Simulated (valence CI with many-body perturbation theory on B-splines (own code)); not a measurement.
## Lr²¹⁺: one-electron terms

Calculated by configuration interaction combined with many-body perturbation theory (CI+MBPT): four valence electrons over a frozen Dirac-Fock core [Xe] 4f14 5d10, a basis of 8 s, 8 p, 9 d, 9 f, 6 g, 3 h, 2 i functions for each j, with the one-electron correlation potential Σ1 (screened to all orders), the two-electron term Σ2, the three-electron term Σ3, Breit, model QED; selected single and double excitations, second order for the rest (own B-spline code, finite nucleus).

No measured levels were compared; by estimate terms of the open shell hold to a few per cent of their energy, and close levels can change places; configurations with another count of f electrons can be misplaced by thousands of cm⁻¹. Core correlation moves these levels by up to 16000 cm⁻¹, and in measured spectra 5 to 20 % of such shifts remained as error; rates that hang on mixing are uncertain with them.

These are the spectroscopic orbitals of the CI (the correlating ones are not listed), shaped by the core and the other valence electrons. h is the expectation value of the core's Dirac-Fock operator, without the valence repulsion; Σ1 is computed up to l = 3 at one energy for each symmetry, that of its lowest orbital but kept below the first core excitation, so for empty shells it is not the orbital's own correlation shift; Breit and QED include the response of the core.

| Orbital | h (hartree) | Σ1 (cm⁻¹) | Breit (cm⁻¹) | QED (cm⁻¹) | ⟨r⟩ (bohr) |
| --- | --- | --- | --- | --- | --- |
| 6s1/2 | -20.4 | -24989 | 3714 | 3316 | 0.9762 |
| 7s1/2 | -12.725 | -8049 | 1820 | 1587 | 1.562 |
| 8s1/2 | -8.742 | -3762 | 972 | 858 | 2.294 |
| 6p1/2 | -18.974 | -25079 | 5758 | 475 | 1.015 |
| 7p1/2 | -11.992 | -8033 | 2765 | 225 | 1.631 |
| 8p1/2 | -8.3186 | -3867 | 1510 | 126 | 2.381 |
| 6p3/2 | -17.291 | -21727 | 2293 | 536 | 1.121 |
| 7p3/2 | -11.16 | -7474 | 1171 | 272 | 1.758 |
| 8p3/2 | -7.8376 | -3685 | 803 | 157 | 2.532 |
| 6d3/2 | -15.147 | -16151 | 1604 | -162 | 1.216 |
| 7d3/2 | -10.013 | -6395 | 855 | -82.8 | 1.899 |
| 8d3/2 | -7.1507 | -3381 | 514 | -49.0 | 2.714 |
| 6d5/2 | -14.855 | -14744 | 920 | -49.9 | 1.244 |
| 7d5/2 | -9.8595 | -5996 | 500 | -24.7 | 1.931 |
| 8d5/2 | -7.0589 | -3204 | 315 | -14.3 | 2.752 |
| 5f5/2 | -20.183 | -22959 | 176 | -517 | 0.7434 |
| 6f5/2 | -12.272 | -9673 | 220 | -177 | 1.398 |
| 5f7/2 | -20.016 | -21832 | -727 | -385 | 0.7531 |
| 6f7/2 | -12.195 | -9549 | -123 | -127 | 1.409 |
| 5g7/2 | -14.131 |  | -823 | -165 | 0.9163 |
| 5g9/2 | -14.123 |  | -1049 | -145 | 0.9186 |

Among the shells of the start configuration 5f2 6s2, Σ1 is largest in size for 6s1/2, where it is 0.56 % of h.

Lowest root of each symmetry, sizes in configuration state functions:

```csv
J,Parity,Roots,Reference,Variational,Second order,Change by selected CI (cm⁻¹),Change by second order (cm⁻¹)
0,even,2,29,8331,155850,-12738,-14
1,even,2,51,21275,395993,-11951,-30
2,even,5,91,34681,869261,-10498,-22
3,even,3,86,27018,876078,-10134,-45
4,even,5,96,36576,1102766,-9685,-31
5,even,2,72,29519,787555,-9589,-44
6,even,3,60,32505,635652,-10066,-37
0,odd,2,11,11267,154411,-9404,-12
1,odd,7,33,32437,418722,-8456,-17
2,odd,9,49,31847,588506,-8987,-43
3,odd,8,54,31106,698654,-9144,-80
4,odd,9,50,30871,765160,-6632,-74
5,odd,9,39,31247,741982,-7581,-77
6,odd,7,24,29495,752100,-6785,-62
7,odd,6,13,31185,718020,-7069,-40
8,odd,3,6,28070,440373,-7644,-22
9,odd,1,1,14947,356789,-9015,-27
```

The calculation behind this needed 7.6 min of wall time on one thread of Arm Neoverse V1. The host was shared, so the time is rough.
